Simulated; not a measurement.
Problem. The mean radii <r> (bohr) of the occupied orbitals of an atom or ion are listed with their occupations. Method: scalar-relativistic Kohn-Sham, BLYP, spin-unpolarised, spherical densities, finite nucleus; Fermi nuclear charge, rms radius of each element as measured or else 0.836 A^(1/3) + 0.57 fm; computed with a radial shooting solver on a logarithmic mesh with Libxc functionals.

| orbital | occ. | <r> |
|---|---|---|
| 1s | 2 | 0.008966 |
| 2s | 2 | 0.03774 |
| 2p | 6 | 0.03920 |
| 3s | 2 | 0.09922 |
| 3p | 6 | 0.1105 |
| 3d | 10 | 0.1026 |
| 4s | 2 | 0.2115 |
| 4p | 6 | 0.2416 |
| 4d | 10 | 0.2499 |
| 4f | 14 | 0.2361 |
| 5s | 2 | 0.4141 |
| 5p | 6 | 0.4853 |
| 5d | 10 | 0.5439 |
| 6s | 2 | 0.8214 |
| 5f | 14 | 0.6252 |
| 6p | 6 | 1.024 |
| 6d | 10 | 1.350 |
| 7s | 2 | 1.869 |
| 7p | 5 | 2.868 |

Name the element and its charge.

Solution. Z = 117, tennessine, charge 0: Ts in [Rn] 5f14 6d10 7s2 7p5. The 1s radius gives Z: for a bare nucleus <r> = (2 gamma + 1)/(2Z) with gamma = sqrt(1 - (Z/c)^2), 0.008723 bohr for Z = 117, and screening makes it slightly larger (0.008966 here). The occupations add up to 117, and the charge is Z minus that.

Run time: the calculation behind this needed 0.24 s (wall time) on one thread (processor not recorded).
